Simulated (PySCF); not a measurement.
**Unknown compound**

Molecular formula: C$_{8}$H$_{11}$PSi. Simulated spectra:

¹H NMR (500 MHz, computed): δ 9.56 (m, 1H), 9.31 (m, 1H), 8.12 (m, 1H), 4.69 (s, 3H), 2.30 (m, 1H), 1.01 (m, 2H), 0.70 (m, 2H).

¹³C{¹H} NMR (computed): δ 174.4 (CH), 168.3 (CH), 154.6 (C), 146.0 (C), 138.3 (CH), 23.4 (CH), 9.6 (CH2).

- structure optimised with GFN2-xTB
- shieldings: GIAO PBE0/pcSseg-1
- run in PySCF 2.14
- one conformer, isolated molecule, no relativistic terms, equivalent nuclei averaged

Referencing at the same level of theory: ¹H and ¹³C vs TMS.

**Question.** Which candidate is it?
A. Cc1ccc(/P=C\[SiH3])cc1
B. [SiH3]c1cpccc1C1CC1
C. [SiH3]c1ccc(C2CC2)pc1
D. [SiH3]P1Cc2ccccc2C1

**Answer.** B. 

7 carbon signals for 8 carbons: some carbons are equivalent by symmetry or fast rotation. Carbon types of the structure: 2 × C, 4 × CH, 2 × CH2, leaving 3 H on heteroatoms. δC 174.4, 168.3, 138.3: aromatic CH. δC 154.6, 146.0: substituted aromatic carbon. δC 23.4, 9.6: three-membered-ring carbon; carbons of three-membered rings are unusually shielded. δH 9.56, 9.31, 8.12: hydrogen on an aromatic CH; aromatic region. δH 2.30, 1.01, 0.70: hydrogen on a three-membered-ring carbon.

The others: [SiH3]P1Cc2ccccc2C1 would give 4 carbon signals, not 7; [SiH3]c1ccc(C2CC2)pc1 has carbons computed at 193.3, 172.9, 140.6, 137.5, 136.0, 25.9, 23.4; Cc1ccc(/P=C\[SiH3])cc1 would give 6 carbon signals, not 7.

Splittings by ³¹P in the carbon and heteronuclear signals aren't shown, as no couplings were computed. Shifts are as computed. Against solution values, carbons near 30 ppm lie about +3 ppm off and those near 130 ppm about +5 ppm. Of 1211 compounds with measured shifts, 218 miss one by over three times the rms of a fit or turn the order of signals round; such compounds aren't used in these exercises. No couplings were computed; multiplicities are counted from neighbouring protons, with m where these are inequivalent, close in shift, in a saturated or five-membered ring or joined by F or P, and br s for small geminal =CH2 splittings.

Run times: 4 timed runs behind this (PBE0/pcSseg-1 NMR shielding; inputs of 21 atoms) needed 49 s to 2.7 min of wall time each, on one thread of Arm Neoverse V2 (where recorded). Some hosts were shared, so the times are rough.
